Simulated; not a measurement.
Values are calculated unless marked as measured or tabulated.
Problem. The mean radii <r> (bohr) of the occupied orbitals of an atom or ion are listed with their occupations. Code: a radial shooting solver on a logarithmic mesh with Libxc functionals. Model: Dirac Kohn-Sham, PBE, spin-unpolarised, spherical densities, point nucleus.

orbital  occ.      <r>
1s1/2       2  0.01236
2s1/2       2  0.05085
2p1/2       2  0.04080
2p3/2       4  0.05176
3s1/2       1   0.1292
3p1/2       2   0.1205
3p3/2       4   0.1381
3d3/2       4   0.1179
3d5/2       3   0.1230
4s1/2       1   0.2510

Name the element and its charge. Open shells, if any, fill j = l - 1/2 first.

Solution. Z = 98, californium, charge +73: Cf73+ in [Ne] 3s1 3p6 3d7 4s1. The 1s radius gives Z: for a bare nucleus <r> = (2 gamma + 1)/(2Z) with gamma = sqrt(1 - (Z/c)^2), 0.01223 bohr for Z = 98, and screening makes it slightly larger (0.01236 here). The occupations add up to 25, and the charge is Z minus that.

Time and hardware: the run behind this needed 0.08 s on one thread (processor not recorded).
